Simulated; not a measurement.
Input (CCSD(T)/def2-SVPD):

Input:
```yaml
crystal:
  periodic: [false, false, false]
  atoms:
    - {symbol: Be, position_ang: [-0.00000000, -0.00000000, -1.40761641]}
    - {symbol: O, position_ang: [0.00000000, 0.00000000, 0.00000000]}
    - {symbol: Be, position_ang: [0.00000000, 0.00000000, 1.40761641]}
basis:
  gaussian:
    orbitals: def2-SVPD
total_charge: -1
magnetization: {spin_polarized: true, initial_magnetization: 1}
correlation: {method: ccsd_t, electrons: outside_noble_gas}
```

End of the output:

```
cycle   4  -7.27294266 eV  change    7.4e-3 eV  update   1.6e-2
cycle   5  -7.28776532 eV  change   -1.5e-2 eV  update   7.4e-3
cycle   6  -7.29444933 eV  change   -6.7e-3 eV  update   3.1e-3
cycle   7  -7.29279949 eV  change    1.6e-3 eV  update   1.4e-3
cycle   8  -7.29303402 eV  change   -2.3e-4 eV  update   5.6e-4
cycle   9  -7.29342944 eV  change   -4.0e-4 eV  update   2.5e-4
cycle  10  -7.29323584 eV  change    1.9e-4 eV  update   1.3e-4
cycle  11  -7.29331830 eV  change   -8.2e-5 eV  update   6.6e-5
cycle  12  -7.29329047 eV  change    2.8e-5 eV  update   2.9e-5
cycle  13  -7.29330164 eV  change   -1.1e-5 eV  update   1.5e-5
cycle  14  -7.29331165 eV  change   -1.0e-5 eV  update   5.9e-6
coupled cluster: 0.13 GiB planned
perturbative correction -0.29219767 eV, -0.0107380662 hartree
WARN: these amplitudes may be one of several solutions (largest doubles amplitude 0.10, level shift 0.54 eV)
Total energy: -2839.59841164 eV, -104.3533168787 hartree
```

This state (charge -1, doublet) is run at the relaxed geometry of the species with charge 0 and multiplicity 3.

The program attaches cautions to this result: other roots.

The determinant is spin-contaminated: <S^2> is 0.93 against 0.75 for a pure state. It is also a saddle point of the unrestricted Hartree-Fock energy (-2832.013 eV), not the lowest solution found (-2832.081 eV); it was taken as the reference because it gives the lower CCSD energy (-2839.306 against -2839.276 eV).
